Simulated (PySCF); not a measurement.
C2H3Cl2FSi, SMILES C(=C(F)[SiH3])(Cl)Cl. Heavy atoms are numbered as in [F:1][C:2]([SiH3:3])=[C:4]([Cl:5])[Cl:6]. Hydrogens are named by the atom that carries them.

Coordinates come from a B3LYP-D3(BJ)/def2-SVP optimisation. This is a generated structure with no PubChem entry under its InChIKey; it may be hypothetical.

All values below come from CAM-B3LYP/def2-TZVP run with PySCF.

Atomic charges (e), one atom of each kind:

| atom | IAO | meta-Löwdin |
|---|---|---|
| F1 | -0.27 | -0.26 |
| C2 | 0.00 | 0.04 |
| Si3 (SiH3) | 0.65 | 0.50 |
| C4 | -0.08 | -0.04 |
| Cl5 | 0.03 | 0.00 |
| H on Si3 | -0.12 | -0.08 |

Computed Mayer and Wiberg (Löwdin basis) orders of the bonds:
| bond | Mayer | Wiberg |
|---|---|---|
| F1–C2 | 1.05 | 1.72 |
| C2–Si3 | 0.96 | 1.07 |
| C2–C4 | 1.68 | 1.99 |
| C4–Cl5 | 1.18 | 1.75 |
| C4–Cl6 | 1.15 | 1.68 |
